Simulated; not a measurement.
**One elementary step**

Start structure (C3H13NSi, singlet), relaxed at PBE0-D4/def2-TZVP:

```
18
angstrom
Si -1.7787 -0.2599 0.8773
C -0.6184 -0.2130 2.3444
H -3.1795 -0.1972 1.3959
H -1.6161 0.9119 -0.0234
H -1.6704 -1.5219 0.1004
H 1.5883 -0.9578 -0.4658
N 0.9085 -0.2521 -0.7174
C 1.4899 1.0648 -0.5871
C 0.4004 -0.5117 -2.0456
H -0.8334 -1.0400 3.0253
H -0.7418 0.7188 2.9012
H 0.4189 -0.2907 2.0189
H 2.2809 1.2768 -1.3247
H 1.9095 1.1919 0.4130
H 0.7073 1.8182 -0.7153
H -0.4380 0.1607 -2.2490
H 0.0244 -1.5345 -2.1063
H 1.1478 -0.3645 -2.8421
```

The step: CH₆Si ([CH3][SiH3]) + C₂H₇N (CNC) → C₂H₉NSi (CN(C)[SiH3]) + CH₄; bonds formed: Si1–N7, C2–H6; bonds broken: Si1–C2, H6–N7. Program: an electronic-structure code. Basis: def2-TZVPP and def2-QZVPP. Cores are frozen in the correlated methods. Extrapolation: Hartree–Fock as exp(−7.88 √X), correlation as X^−2.97. Energies below are by CCSD(T) at an estimated basis limit (MP2 extrapolated from triple and quadruple zeta, plus CCSD(T) − MP2 in triple zeta).

Question: What are the electronic barrier and the energy of the step, from the start structure to the end structure? (An estimate is asked for; the value comes from the calculation.)

Answer: The calculation gives: Barrier 48.41 kcal/mol; step energy -10.14 kcal/mol (downhill); reverse barrier, their difference, 58.56 kcal/mol. Barrier and step energy count from the start structure, the reverse barrier from the end structure.

The saddle point: One imaginary mode of 1133i cm⁻¹.
```csv
pair,start (Å),saddle (Å),end (Å)
Si1–N7,3.12,1.87,1.72
C2–H6,3.65,1.56,1.09
Si1–C2,1.87,2.40,4.60
H6–N7,1.01,1.18,2.62
```

Zero-point energy (harmonic, PBE0-D4): ZPE is 97.23 kcal/mol at the start and 94.53 kcal/mol at the saddle, so the barrier goes from 48.41 to 45.73 kcal/mol.

T1 diagnostic: at most 0.011.

Labels in which every atom is bracketed show which atoms are joined, not bond orders.

For scale, one of the runs: CCSD(T)/def2-TZVPP, 348 basis functions, launched by `dft run in.yaml --threads 4 --pin off --events-out ev --progress --plain --max-ram 46080MiB --backend cuda --devices 0, --max-vram 37GiB`. The run took 4.6 s on 4 CPU threads of an AMD EPYC 7R13 and a share of one NVIDIA H100 (shared host), with 0.9 GiB of host memory at its peak.
